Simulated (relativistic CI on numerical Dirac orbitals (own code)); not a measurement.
**Calculated levels, Lr⁺**

Computed by Dirac-Coulomb-Breit CI, KLI orbitals optimised for each configuration, a model potential for QED, valence Slater integrals scaled by 0.85, P86 correlation energy added to each configuration (own radial code, finite nucleus).

Configurations in the expansion (outside the closed core [Rn]): 5f14.7s2, 5f14.7s.6d, 5f14.6d2, 5f14.7s.7p, 5f14.7p2, 5f14.7s.7d, 5f14.6d.7p, 5f14.7s.8s, 5f14.6d.7d, 5f14.7s.8p, 5f14.7d2, 5f14.6d.6f, 5f14.7s.9s, 5f14.6f2, 5f14.7s.6f, 5f14.7s.8d, 5f14.6d.8s, 5f14.7s.9p, 5f14.7s.7f, 5f14.7s.5g, 5f14.7s.10s, 5f14.7p.7d, 5f14.7s.9d, 5f13.7s2.6d, 5f14.6f.7p, 5f14.7p.8s, 5f13.7s2.7p. Double excitations out of closed p, d and f shells are left out; levels of such configurations are missing from the list, as are those of other unlisted configurations, and high levels can miss mixing partners. These lack a partner that the ground configuration has and come out too high: 5f13.7s2.6d, 5f13.7s2.7p.

```
No.  Configuration  Term  J  E (cm⁻¹)    %  Next component (%)
  1       5f14.7s2    1S  0       0.0   96       2 5f14.7p2 1S
  2     5f14.7s.6d    3D  1   20055.8  100                    
  3     5f14.7s.6d    3D  2   20844.6   94                6 1D
  4     5f14.7s.6d    3D  3   23032.2  100                    
  5     5f14.7s.7p   3P°  0   26447.6   99    1 5f14.6d.7p 3P°
  6     5f14.7s.6d    1D  2   27483.2   84       8 5f14.6d2 1D
  7     5f14.7s.7p   3P°  1   28782.4   86              10 1P°
  8     5f14.7s.7p   3P°  2   38729.4   98    1 5f14.6d.7p 3P°
  9     5f14.7s.7p   1P°  1   44058.2   69   14 5f14.6d.7p 1P°
 10       5f14.6d2    3F  2   44974.9   96                3 1D
 11       5f14.6d2    3F  3   46762.6  100                    
 12       5f14.6d2    3F  4   48787.1   97                3 1G
 13       5f14.6d2    3P  0   49449.8   78                9 1S
 14     5f14.6d.7p   3F°  2   50631.4   75              22 1D°
 15       5f14.6d2    3P  2   51468.1   50               39 1D
 16       5f14.6d2    3P  1   51665.7   96       4 5f14.7p2 3P
 17       5f14.6d2    3P  2   54932.8   47               45 1D
 18       5f14.6d2    1G  4   54988.7   96                3 3F
 19     5f14.6d.7p   3F°  3   57232.1   86              11 3D°
 20     5f14.6d.7p   1D°  2   58006.7   35              30 3P°
 21     5f14.6d.7p   3D°  1   58478.9   82               8 3P°
 22       5f14.6d2    1S  0   60069.1   56               17 3P
 23     5f14.6d.7p   3D°  2   62034.2   61              23 1D°
 24     5f14.6d.7p   3D°  3   64580.1   69              15 1F°
 25     5f14.6d.7p   3F°  4   64861.5  100                    
 26     5f14.7s.8s    3S  1   64887.4   99       1 5f14.7p2 3P
 27     5f14.6d.7p   3P°  1   64893.3   80              12 3D°
 28     5f14.6d.7p   3P°  0   65055.6   97    2 5f14.7s.8p 3P°
 29     5f14.6d.7p   3P°  2   66926.8   66              20 1D°
 30     5f14.7s.8s    1S  0   68174.3   84       7 5f14.7p2 3P
 31     5f14.6d.7p   1F°  3   69745.6   75              19 3D°
 32     5f14.6d.7p   1P°  1   72489.9   50   30 5f14.7s.8p 1P°
 33     5f14.7s.7d    1D  2   74938.6   78               12 3D
 34     5f14.7s.7d    3D  1   75457.2   98       1 5f14.7p2 3P
 35     5f14.7s.8p   3P°  0   75895.5   97    2 5f14.6d.7p 3P°
 36     5f14.7s.7d    3D  2   75900.7   85               10 1D
 37     5f14.7s.7d    3D  3   76411.1   99     1 5f14.6f.7p 3D
 38     5f14.7s.8p   3P°  1   76658.2   91    4 5f14.6d.7p 1P°
 39       5f14.7p2    3P  0   77056.0   72      16 5f14.6d2 1S
 40     5f14.7s.8p   3P°  2   79150.9   96   2 5f13.7s2.6d 3P°
 41       5f14.7p2    3P  1   79691.1   92       4 5f14.6d2 3P
 42    5f13.7s2.6d   3P°  2   80841.4   81              15 3D°
 43     5f14.7s.8p   1P°  1   82818.4   60   19 5f14.6d.7p 1P°
 44       5f14.7p2    3P  2   83078.8   46               25 1D
 45     5f14.6d.8s    3D  1   83389.6   98     1 5f14.6d.7d 3D
 46     5f14.6d.8s    3D  2   84013.2   59               21 1D
 47    5f13.7s2.6d   3H°  5   84540.5   53              43 1H°
 48     5f14.7s.6f   3F°  2   84662.7   98    1 5f14.7p.7d 3F°
 49     5f14.7s.6f   3F°  3   84736.8   99    1 5f14.7p.7d 3F°
 50     5f14.7s.6f   3F°  4   84813.4   99    1 5f14.7p.7d 3F°
 51     5f14.7s.6f   1F°  3   85782.1   93    4 5f14.6d.7p 1F°
 52    5f13.7s2.6d   3D°  3   87198.8   55              36 3F°
 53     5f14.7s.9s    3S  1   87384.5   99     1 5f14.6d.7d 3S
 54     5f14.6d.8s    3D  3   87582.0   97     1 5f14.6d.7d 3D
 55     5f14.6d.8s    1D  2   88360.4   63               26 3D
 56     5f14.7s.9s    1S  0   88380.6   95     2 5f14.6d.7d 1S
 57    5f13.7s2.6d   3G°  4   88734.0   39              39 3F°
 58    5f13.7s2.6d   3H°  6   88859.7  100                    
 59    5f13.7s2.6d   1D°  2   90455.0   55              25 3D°
 60     5f14.7s.8d    1D  2   90928.2   49      22 5f14.7p2 3P
 61     5f14.6d.7d    3G  3   91068.8   69               27 1F
 62     5f14.6d.7d    3D  1   91190.9   62               26 1P
 63     5f14.7s.9p   1P°  1   91778.6   36  25 5f13.7s2.6d 3P°
 64     5f14.7s.9p   3P°  0   91964.1   99    1 5f14.7p.8s 3P°
 65     5f14.7s.8d    3D  2   92119.3   82    13 5f14.6d.7d 3D
 66     5f14.7s.8d    3D  1   92148.0   90     5 5f14.6d.7d 1P
 67     5f14.7s.8d    3D  3   92321.7   45    14 5f14.6d.7d 1F
 68     5f14.7s.9p   3P°  1   92472.6   67  21 5f13.7s2.6d 3P°
 69     5f14.7s.8d    3D  3   92565.3   53    18 5f14.6d.7d 1F
 70     5f14.6d.7d    3F  2   92767.8   60               22 3D
```

Energies count from the lowest computed level; ° marks odd parity.

The mean weight of the leading LS term, summed over parents, in these 70 levels is 79 %, and that of the leading jj configuration (from the same eigenvectors) 81 %.

Correlation outside the listed configurations is missing or only estimated: errors of thousands of cm⁻¹ between configurations and terms are usual at this charge. Rates and lifetimes follow the computed energies and can be off by large factors. The fine structure of a lone outer electron comes out too small, for d and f at times inverted, and misplaced configurations move strength between like terms.

LS names give the leading component of a level, which can be under half, so a name can repeat, a term be missing and a line seem to break the LS rules.

Run time: the run behind this took 5.8 s on one thread of Intel Xeon Platinum 8375C (Ice Lake). The host was shared, so the time is rough.
